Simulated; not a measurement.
Results of a calculation; reference values are marked as such.
Species: Cm60+. Configuration: [Ar] 3d10 4s2 4p5 5p1 (not the ground configuration).

Code: a radial shooting solver on a logarithmic mesh with Libxc functionals. Model: Dirac Kohn-Sham, B86b exchange with PBE correlation, spin-unpolarised, spherical densities, point nucleus; open shells fill j = l - 1/2 first.

Energy parts (eV):
part                       energy
total                  -772067.91
kinetic                 993042.10
electron-nucleus      -1887778.19
Hartree                 132867.20
exchange-correlation    -10199.02

Orbitals (lengths in bohr, moments of r in powers of bohr; r(90%) holds 90 % of the orbital's charge):
orbital  occ.  eigenvalue (eV)  <1/r>       <r^4>  r(90%)  small-component weight
1s1/2       2        -132228.6  133.4   1.549e-07  0.0238                1.41e-01
2s1/2       2        -27982.72  34.06  0.00002044  0.0838                3.36e-02
2p1/2       2        -27140.63  33.89  0.00001155  0.0723                3.37e-02
2p3/2       4        -22385.52  23.98  0.00002345  0.0866                2.80e-02
3s1/2       2        -9658.875  12.51   0.0006832   0.201                1.19e-02
3p1/2       2        -9291.015  12.38   0.0005716   0.193                1.19e-02
3p3/2       4        -8143.269  9.758   0.0009312   0.217                1.03e-02
3d3/2       4        -7596.335  9.633   0.0005694   0.193                1.01e-02
3d5/2       6        -7366.298  9.131   0.0006520   0.200                9.70e-03
4s1/2       2        -4620.443  5.965    0.009676   0.386                5.39e-03
4p1/2       2        -4456.952  5.874    0.009263   0.383                5.30e-03
4p3/2       3        -4065.093  4.957     0.01326   0.418                4.78e-03
5p1/2       1        -2614.842  3.392     0.07561   0.641                2.95e-03
5p3/2       0        -2437.938  2.976     0.09993   0.686                2.73e-03

The highest occupied level is 5p1/2 at -2614.8 eV. Summed over all electrons, <r^2> = 1.251 bohr^2, which gives a Langevin (diamagnetic) susceptibility term of -0.991 x 10^-6 cm^3/mol.

Timing: the calculation behind this took 0.1 s of wall time on one thread of Arm Neoverse V2. The host was shared, so the time is rough.
